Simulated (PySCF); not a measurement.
Compound: (EtZn-mu-NH2)2, C4H14N2Zn2 (singlet state).
Geometry (PBE0-D3(BJ)/def2-SVP, Å), atoms numbered from 1 in this order:
```xyz
22
C4H14N2Zn2 angstrom
Zn    -1.2077    0.7082   -0.4352
C     -2.7183    1.3597   -1.5304
C     -3.9549    0.4649   -1.4745
N      0.6344    1.3063    0.1585
Zn     1.1115   -0.5841    0.7636
C      2.8054   -1.4862    1.2330
C      4.0530   -0.6273    1.0395
N     -0.8558   -1.0282    0.5760
H     -2.3767    1.4678   -2.5768
H     -2.9761    2.3855   -1.2098
H     -3.7349   -0.5646   -1.8050
H     -4.3576    0.3819   -0.4506
H     -4.7827    0.8297   -2.1103
H      0.5991    1.9701    0.9358
H      1.2426    1.7584   -0.5252
H      2.8897   -2.4185    0.6446
H      2.7377   -1.8214    2.2847
H      4.9867   -1.1536    1.3106
H      4.1709   -0.2996   -0.0076
H      4.0191    0.2912    1.6496
H     -1.0975   -1.9007    0.1043
H     -1.3519   -1.0846    1.4683
```

Computed, not measured: PBE0-D3(BJ)/def2-SVP geometry optimisation, gas phase in PySCF.

**Question.** Which atoms are bound to Zn1, and at what distances?

**Answer.** 3 atoms: C2 1.976 Å, N4 2.026 Å, N8 2.040 Å. The nearest atom not counted as bound is H9, at 2.56 Å (others tie with it).

**Question.** List the angles at Zn1.

**Answer.** 
```csv
angle,degrees,distance of the outer atoms (Å)
C2–Zn1–N4,139.5,3.75
C2–Zn1–N8,133.4,3.69
N4–Zn1–N8,87.1,2.80
```

**Question.** What is the shape at Zn1?

**Answer.** Planar: angles 139.5°, 133.4° and 87.1°, sum 360.0°, 0.02 Å off the plane of its three neighbours. The Zn–N distances aren't all alike: 2.026 to 2.040 Å.

**Question.** What are the other bond lengths?

**Answer.** C2–C3, C6–C7 1.527 Å; C2–H9 and 3 like bonds 1.106 Å; C3–H11 and 5 like bonds 1.104 Å; N4–H14 and 3 like bonds 1.022 Å.

**Question.** Give some angles away from the centre.

**Answer.** Zn1–C2–C3 113.9°, Zn1–N4–Zn5 91.5°.

**Question.** What are the rotational constants (commonest isotopes, rigid rotor)?

**Answer.** A = 3838, B = 443.0, C = 409.3 MHz: a near-prolate asymmetric top.

Point group: near C2, missed by 0.27 Å at most; the miss may be what the optimiser left on a soft mode. Charge 0, singlet. PBE0-D3(BJ)/def2-SVP frequencies: not computed here.

Time and hardware: the PBE0-D3(BJ)/def2-SVP geometry optimisation behind this (22 atoms in its input) took 5.5 min of wall time on 2 threads of AMD EPYC 9R45, with a peak memory of 1.3 GiB. The host was shared with other jobs, which can slow a run.
